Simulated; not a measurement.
Reactions of C2H6AlFO (`[CH3][Al]([OH])[CH2]F`).

Calculated with an electronic-structure code (gas phase, PBE0-D4/def2-TZVP geometries, no zero-point term in ΔE). CCSD(T)/CBS adds triple-zeta CCSD(T) − MP2 to the extrapolated MP2 energy (def2 sets, frozen cores). This one scheme is used for every species. Functionals use def2-TZVPP. For Se outer-core shells are correlated without core-valence functions, which leaves a few kJ/mol of doubt a bond. Scalar relativity is left out up to krypton. One conformer a species, not always the lowest.

```tsv
reaction	CCSD(T)/CBS(def2) (eV)
`[CH3][Al]([OH])[CH2]F` + `Cc1cccnc1` → `[OH][AlH][CH2]F` + `Cc1ccncc1C`	0.33
`[CH3][Al]([OH])[CH2]F` + `O[SiH2][SiH]([SiH3])Cl` → `[CH3][Al]([OH])[SiH2]O` + `FC[SiH]([SiH3])Cl`	0.06
`[CH3][Al]([OH])[CH2]F` + `S[SiH2][SeH]` → `CS[SiH2][SeH]` + `[OH][AlH][CH2]F`	?
`[CH3][Al]([OH])[CH2]F` + CH₃OH → `C[O][Al]([CH3])[OH]` + `CF`	-1.66
`[CH3][Al]([OH])[CH2]F` + `F[SiH3]` → `[CH3][Al]([OH])[SiH2]F` + `CF`	-0.17
`[CH3][Al]([OH])[CH2]F` + `CCOBO` → `[CH3][AlH][CH2]F` + `CCOB(O)O`	0.29
`[CH3][Al]([OH])[CH2]F` + `O[SiH2]F` → `FCO[SiH2]F` + `[CH3][AlH][OH]`	0.34
`[CH3][Al]([OH])[CH2]F` + `C#CSS` → `[OH][Al]([SH])[CH2]F` + `C#CSC`	?
`[CH3][Al]([OH])[CH2]F` + `S[SiH2]Cl` → `FCS[SiH2]Cl` + `[CH3][AlH][OH]`	?
`[CH3][Al]([OH])[CH2]F` + `N[SiH2][SiH2]F` → `[CH3][Al]([OH])[SiH2]F` + `N[SiH2]CF`	-0.13
```

Problem. Fill in the missing values. (Best estimate.)

Solution. The program gave: `[CH3][Al]([OH])[CH2]F` + `S[SiH2][SeH]` → `CS[SiH2][SeH]` + `[OH][AlH][CH2]F`: +0.57 eV; `[CH3][Al]([OH])[CH2]F` + `C#CSS` → `[OH][Al]([SH])[CH2]F` + `C#CSC`: -1.08 eV; `[CH3][Al]([OH])[CH2]F` + `S[SiH2]Cl` → `FCS[SiH2]Cl` + `[CH3][AlH][OH]`: +0.24 eV.

Largest T1 diagnostic: 0.014, for `C#CSS`.

Wall-clock times of runs on species here (5 to 17 atoms): PBE0-D4/def2-TZVPP single point (27 runs), 0.55 to 16 s each on 2 to 4 threads, plus one NVIDIA H100 GPU for 3 of the runs; PBE0-D4/def2-TZVP vibrational analysis (18 runs), 7.5 s to 2.9 min each on 2 to 4 threads, plus one NVIDIA H100 GPU for one of the runs. They ran on various AMD EPYC, Arm Neoverse and Intel Xeon processors (where recorded). Some hosts and some GPUs were shared with other jobs. The program was a development build.
